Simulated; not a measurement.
Charge is removed step by step from the 5p down level of the gadolinium ion Gd3+, starting from [Kr] 4d10 4f7 5s2 5p(up 3, down 3). Method: scalar-relativistic Kohn-Sham, SCAN, spin-polarised, spherical densities, finite nucleus; open shells are filled with parallel spins first (spin-orbit coupling, left out, can overturn this in heavy ions); meta-GGA in the generalised Kohn-Sham scheme; Fermi nuclear charge, rms radius 5.1569 fm; computed with a radial shooting solver on a logarithmic mesh with Libxc functionals. At the starting occupation the eigenvalue is -51.087 eV. Estimate the energy to remove one whole electron from this level, the eigenvalue at the end, and how far E(n) bends from a straight line.

Answer. Delta-SCF 57.467 eV; final eigenvalue -63.974 eV; the deviation from the straight line is -1.605 eV at 0.5 electron removed, the largest on the grid computed. Slater's transition state (half an electron removed) gives 57.493 eV. Integrating minus the eigenvalue over the occupation (Janak's theorem) gives 57.506 eV. In this scalar-relativistic scheme the density is built from large components alone, so the theorem holds only approximately. The mean slope of the eigenvalue, de/dn, is 12.9 eV per electron.

Cost: 5 timed runs behind this took 0.34 to 0.35 s of wall time each (median 0.34 s), on one thread (processor not recorded).
